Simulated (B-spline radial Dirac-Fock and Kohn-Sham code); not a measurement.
The computed values come from a B-spline atomic structure program: Dirac-Fock ΔSCF + Breit + QED. Correlation energy is missing from these numbers.

Q: An atom or ion in its tabulated ground configuration has these computed binding energies (the last is its least bound level). Which is it?

| level | binding energy (eV) |
| --- | --- |
| 2s | 14034.2 |
| 2p3/2 | 11931.3 |
| 3s | 4116.7 |
| 3p1/2 | 3856.3 |
| 3d3/2 | 3090.6 |
| 4p1/2 | 1509.8 |
| 4f | 997.2 |

A: Os²⁹⁺: Z = 76 with 47 electrons, [Kr] 4d10 4f1.

Q: An atom or ion in its tabulated ground configuration has these computed binding energies (the last is its least bound level). Which is it?

```tsv
level	binding energy (eV)
K	49846.9
L1	11536.6
L2,3	10864.2
```

A: Pm⁵³⁺: Z = 61 with 8 electrons, [He] 2s2 2p4. The hydrogen-like estimate √(E/Ry) = 60.5 for the K level lies 0.5 below Z (screening lowers it, relativity raises it); the outermost level, at 10864.2 eV, points to the charge.

Q: Identify the element and charge state from the binding energies below (tabulated ground configuration; the least bound level is included).

```
level  binding energy (eV)
    K              88790.2
   L1              18530.6
   L2              17895.4
   M1               6669.0
   M2               6394.4
   M3               5903.8
 M4,5               5420.5
```

A: Tl⁵⁴⁺: Z = 81 with 27 electrons, [Ar] 3d9. The hydrogen-like estimate √(E/Ry) = 80.8 for the K level lies 0.2 below Z (screening lowers it, relativity raises it); the outermost level, at 5420.5 eV, points to the charge.

Q: Identify the element and charge state from the binding energies below (tabulated ground configuration; the least bound level is included).

| level | binding energy (eV) |
| --- | --- |
| L1 | 25038.6 |
| L2 | 24180.8 |
| M4 | 5294.2 |
| M5 | 5087.8 |
| N2 | 2581.9 |
| N4 | 2010.9 |
| N6,7 | 1583.5 |

A: Am³⁶⁺: Z = 95 with 59 electrons, [Kr] 4d10 4f13.

Q: An atom or ion in its tabulated ground configuration has these computed binding energies (the last is its least bound level). Which is it?

| level | binding energy (eV) |
| --- | --- |
| K | 62943.1 |
| L1 | 13563.3 |
| L2 | 13090.3 |
| L3 | 12102.8 |
| M1 | 5254.9 |
| M2 | 5061.7 |
| M3 | 4811.9 |

A: Tm⁵¹⁺: Z = 69 with 18 electrons, [Ne] 3s2 3p6. The hydrogen-like estimate √(E/Ry) = 68.0 for the K level lies 1.0 below Z (screening lowers it, relativity raises it); the outermost level, at 4811.9 eV, points to the charge.
